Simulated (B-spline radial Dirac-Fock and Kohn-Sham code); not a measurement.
ΔSCF core binding energies without Breit or QED terms, calculated with a radial atomic solver.

A sound run for atomic americium in the configuration [Rn] 5f7 7s2: The ground state converged in 12 iterations, with total energy -30481.68451 Ha, virial ratio 1.80389 and highest orbital energy -5.20 eV. ΔSCF binding energies: K (1s) 125797.4 eV, L3 (2p3/2) 18577.8 eV, M5 (3d5/2) 3903.9 eV.

A second run, with one unsound setting: The ground state had not converged after 82 iterations, with total energy -37902.06789 Ha, virial ratio 1.16789 and highest orbital energy -2.26 eV. ΔSCF binding energies: K (1s) 8898.1 eV, L3 (2p3/2) 14701.9 eV, M5 (3d5/2) 10471.8 eV (not all states converged, so these are not final).

```
iter   energy (Ha)        error
   1   -20557.52000085  5.32e+01
   2   -38977.24574715  1.13e+01
   3   -37876.95000301  3.73e+00
   4   -37899.61461113  1.49e+00
   5   -37897.25831396  4.41e-01
   6   -37103.88110701  3.39e+01
   7   -37901.06865307  2.84e-01
   8   -37902.24291732  5.66e-01
   9   -37902.07310395  4.98e-01
  17   -37897.97002541  2.51e+00
  25   -35899.64255632  6.65e+01
  33   -37902.69930046  3.51e-01
  41   -37900.07864960  1.87e+00
  49   -37902.66832431  4.75e-01
  57   -37904.89966624  5.64e-01
  65   -37902.64696667  6.21e-01
  73   -37902.49161328  6.85e-01
  81   -37902.72867534  6.05e-01
  82   -37902.06789317  9.63e-01
```

Task: Which fault fits the second run best?
A. nuclear radius in wrong units
B. speed of light below Z
C. overfilled shell
D. too few quadrature points

Result: B. The input had c_factor = 0.1535: c_factor makes c so small that Zα exceeds 1, so any numbers that come out have no meaning.
